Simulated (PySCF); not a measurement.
PySCF input (MN15/def2-TZVPD):

```python
from pyscf import gto, scf, dft

mol = gto.M(
    atom='''
    O    -1.15161499   -0.07022744    0.13970715
    H    -0.08967288   -0.05079669   -0.00592283
    H    -1.49646346    0.62980952    0.72351125
    H    -1.54047564   -0.93729943    0.35255106
    O     1.31227691    0.15945957   -0.17069134
    H     1.84131658   -0.35557039   -0.82226602
    ''',
    basis='def2-tzvpd',
    charge=1,
    spin=1,
    verbose=4,
)

mf = dft.UKS(mol, xc='mn15').density_fit(auxbasis='def2-universal-jkfit')
mf.grids.level = 4
mf.conv_tol = 1e-9
mf.max_cycle = 100
mf.max_memory = 1500
mf.kernel()
if not mf.converged:
    mf = mf.newton()
    mf.kernel(mf.make_rdm1())
for _ in range(2):
    mo, _, stable, _ = mf.stability(return_status=True)
    if stable:
        break
    mf.kernel(mf.make_rdm1(mo, mf.mo_occ))
mf.analyze()
```

End of the output:

```
Extra cycle  E= -152.385806567992  delta_E= -5.34e-11  |g|= 1.24e-05  |ddm|= 1.23e-05
converged SCF energy = -152.385806567992  <S^2> = 0.75178826  2S+1 = 2.0017875
uhf_internal: lowest eigs of H = [0.0347155  0.29416656 0.51803161]
<class 'pyscf.df.df_jk.DFUKS'> wavefunction is stable in the internal stability analysis
**** SCF Summaries ****
Total Energy =                        -152.385806567992432
Nuclear Repulsion Energy =              39.084182520381141
One-electron Energy =                 -281.301962156782963
Two-electron Energy =                   89.831973068409383
Two-electron Coulomb Energy =          107.992043833592263
DFT Exchange-Correlation Energy =      -18.160070765182887
HOMO-LUMO gap [eV] =                     7.289605153712340
**** MO energy ****
                             alpha | beta                alpha | beta
MO #1   energy= -19.1702636633278  | -19.1702645149148  occ= 1 | 1
MO #2   energy= -19.1567789295651  | -19.1420102699045  occ= 1 | 1
MO #3   energy= -1.41272501419518  | -1.41210486241519  occ= 1 | 1
MO #4   energy= -1.32143367611766  | -1.25613189783787  occ= 1 | 1
MO #5   energy= -0.919672803592566 | -0.91772906227288  occ= 1 | 1
MO #6   energy= -0.915043940338168 | -0.913156892590278 occ= 1 | 1
MO #7   energy= -0.788730932846093 | -0.762266813693624 occ= 1 | 1
MO #8   energy= -0.728355062309433 | -0.722212587821425 occ= 1 | 1
MO #9   energy= -0.714233327035365 | -0.645207384969808 occ= 1 | 1
MO #10  energy= -0.673910064841487 | -0.377319334417933 occ= 1 | 0
MO #11  energy= -0.174336492986662 | -0.173338283398529 occ= 0 | 0
MO #12  energy= -0.117465472143897 | -0.115242638720674 occ= 0 | 0
MO #13  energy= -0.0955581518318939 | -0.0954144902650202 occ= 0 | 0
MO #14  energy= -0.0598681992584204 | -0.0548780633324308 occ= 0 | 0
MO #15  energy= -0.0413291705774499 | -0.0388500046213649 occ= 0 | 0
MO #16  energy= -0.0378098636413576 | -0.0351336356996095 occ= 0 | 0
MO #17  energy= -0.00690752860101239 | -9.77085640190417e-05 occ= 0 | 0
MO #18  energy= 0.00415284858137999 | 0.00573915716192852 occ= 0 | 0
MO #19  energy= 0.00931474506635827 | 0.0125455736683036 occ= 0 | 0
MO #20  energy= 0.0264920587708541 | 0.0275119247528833 occ= 0 | 0
MO #21  energy= 0.033517789430634  | 0.0351459498218342 occ= 0 | 0
MO #22  energy= 0.0555121207712276 | 0.0568102308266508 occ= 0 | 0
MO #23  energy= 0.0679374351930936 | 0.0701841686288009 occ= 0 | 0
MO #24  energy= 0.0926213671478431 | 0.0948372828145065 occ= 0 | 0
MO #25  energy= 0.104134815762771  | 0.105615836015935  occ= 0 | 0
MO #26  energy= 0.107473845636503  | 0.112760168770366  occ= 0 | 0
MO #27  energy= 0.116568538697706  | 0.12305896419175   occ= 0 | 0
MO #28  energy= 0.135249013891266  | 0.142957821351596  occ= 0 | 0
MO #29  energy= 0.154814969316404  | 0.155753163131211  occ= 0 | 0
MO #30  energy= 0.170944110883829  | 0.174932236036345  occ= 0 | 0
MO #31  energy= 0.18777388518293   | 0.189300025721453  occ= 0 | 0
MO #32  energy= 0.197031546241012  | 0.201065514736306  occ= 0 | 0
MO #33  energy= 0.220777374869824  | 0.220377080014032  occ= 0 | 0
MO #34  energy= 0.251400267947675  | 0.257114326734132  occ= 0 | 0
MO #35  energy= 0.271029925558392  | 0.282954131207662  occ= 0 | 0
MO #36  energy= 0.295048456275047  | 0.299391102356198  occ= 0 | 0
MO #37  energy= 0.303666438430073  | 0.310602681470085  occ= 0 | 0
MO #38  energy= 0.312723374343889  | 0.326290328052026  occ= 0 | 0
MO #39  energy= 0.319830346297354  | 0.327067801208861  occ= 0 | 0
MO #40  energy= 0.351313613852933  | 0.355034876230014  occ= 0 | 0
MO #41  energy= 0.391957188240365  | 0.394194970053689  occ= 0 | 0
MO #42  energy= 0.403294470544034  | 0.404288077795266  occ= 0 | 0
MO #43  energy= 0.40682625865604   | 0.41872907020427   occ= 0 | 0
MO #44  energy= 0.448540747574654  | 0.455861739813384  occ= 0 | 0
MO #45  energy= 0.513096889951288  | 0.525187582282347  occ= 0 | 0
MO #46  energy= 0.523962010414226  | 0.532447871632011  occ= 0 | 0
MO #47  energy= 0.552524247208825  | 0.55378377943264   occ= 0 | 0
MO #48  energy= 0.564015350075156  | 0.57061736535654   occ= 0 | 0
MO #49  energy= 0.587954539313105  | 0.588478396908453  occ= 0 | 0
MO #50  energy= 0.608092094581595  | 0.62254719748748   occ= 0 | 0
MO #51  energy= 0.635203076447462  | 0.650584627514634  occ= 0 | 0
MO #52  energy= 0.727070510764295  | 0.730449658643332  occ= 0 | 0
MO #53  energy= 0.74954098329681   | 0.752708047061241  occ= 0 | 0
MO #54  energy= 0.819667168669088  | 0.833360437592638  occ= 0 | 0
MO #55  energy= 0.859889739069444  | 0.865665623086076  occ= 0 | 0
MO #56  energy= 0.966004407889336  | 0.974504898993672  occ= 0 | 0
MO #57  energy= 1.32332799308459   | 1.33140928579039   occ= 0 | 0
MO #58  energy= 1.33945753050579   | 1.34162769702432   occ= 0 | 0
MO #59  energy= 1.35213310995323   | 1.3548031338201    occ= 0 | 0
MO #60  energy= 1.35711484847346   | 1.36608026821047   occ= 0 | 0
MO #61  energy= 1.38472977863241   | 1.39060674294422   occ= 0 | 0
MO #62  energy= 1.44482446792441   | 1.46050184132024   occ= 0 | 0
MO #63  energy= 1.46197663085267   | 1.46908973520594   occ= 0 | 0
MO #64  energy= 1.47196603275421   | 1.50619514349486   occ= 0 | 0
MO #65  energy= 1.48970853188554   | 1.52302841391016   occ= 0 | 0
MO #66  energy= 1.53956690395471   | 1.55714010016301   occ= 0 | 0
MO #67  energy= 1.65135734312526   | 1.65363977687399   occ= 0 | 0
MO #68  energy= 1.69103724052191   | 1.69524890156902   occ= 0 | 0
MO #69  energy= 1.71732241345459   | 1.72383805664639   occ= 0 | 0
MO #70  energy= 1.85661787575965   | 1.86970897834464   occ= 0 | 0
MO #71  energy= 1.87311952158202   | 1.89514340115781   occ= 0 | 0
MO #72  energy= 1.99035910660138   | 1.99080054347997   occ= 0 | 0
MO #73  energy= 2.10950278280152   | 2.11109010205761   occ= 0 | 0
MO #74  energy= 2.13640309907947   | 2.13000845618666   occ= 0 | 0
MO #75  energy= 2.22135366344018   | 2.20728624030353   occ= 0 | 0
MO #76  energy= 2.27395855895893   | 2.27206474179803   occ= 0 | 0
MO #77  energy= 2.38737569703592   | 2.38660318525533   occ= 0 | 0
MO #78  energy= 2.42616345349815   | 2.45003646183511   occ= 0 | 0
MO #79  energy= 2.45108671960582   | 2.50412950759839   occ= 0 | 0
MO #80  energy= 2.52056057810419   | 2.51195366502549   occ= 0 | 0
MO #81  energy= 2.53413423609355   | 2.53462893128787   occ= 0 | 0
MO #82  energy= 2.53686708062881   | 2.59557707540595   occ= 0 | 0
MO #83  energy= 2.64894858692551   | 2.66470655344058   occ= 0 | 0
MO #84  energy= 2.74362361219443   | 2.74750391451336   occ= 0 | 0
MO #85  energy= 2.80683232210554   | 2.81798011565229   occ= 0 | 0
MO #86  energy= 3.07767654283853   | 3.09095689326302   occ= 0 | 0
MO #87  energy= 3.44979222991977   | 3.45113677315686   occ= 0 | 0
MO #88  energy= 3.50517460483115   | 3.51367471019635   occ= 0 | 0
MO #89  energy= 3.63148724288122   | 3.63163634499004   occ= 0 | 0
MO #90  energy= 3.85060849088822   | 3.86649041642968   occ= 0 | 0
MO #91  energy= 4.70667679788453   | 4.74781621978134   occ= 0 | 0
MO #92  energy= 4.7120155380227    | 4.80032793231936   occ= 0 | 0
MO #93  energy= 4.72159665610142   | 4.81203622189246   occ= 0 | 0
MO #94  energy= 4.89405430027336   | 4.91446098188615   occ= 0 | 0
MO #95  energy= 4.90611874476321   | 4.93202602976301   occ= 0 | 0
MO #96  energy= 4.98069227465795   | 5.00497220452009   occ= 0 | 0
MO #97  energy= 5.01215768335234   | 5.02810607133649   occ= 0 | 0
MO #98  energy= 5.0462203526206    | 5.05464484767093   occ= 0 | 0
MO #99  energy= 5.07893143873323   | 5.06942260175305   occ= 0 | 0
MO #100 energy= 5.17494275335626   | 5.16216773547283   occ= 0 | 0
MO #101 energy= 5.50102697366344   | 5.50018651187963   occ= 0 | 0
MO #102 energy= 5.56870471473914   | 5.55967003859848   occ= 0 | 0
MO #103 energy= 5.71352673355602   | 5.70855601163941   occ= 0 | 0
MO #104 energy= 5.87114311525256   | 5.90736508877809   occ= 0 | 0
[...]
```
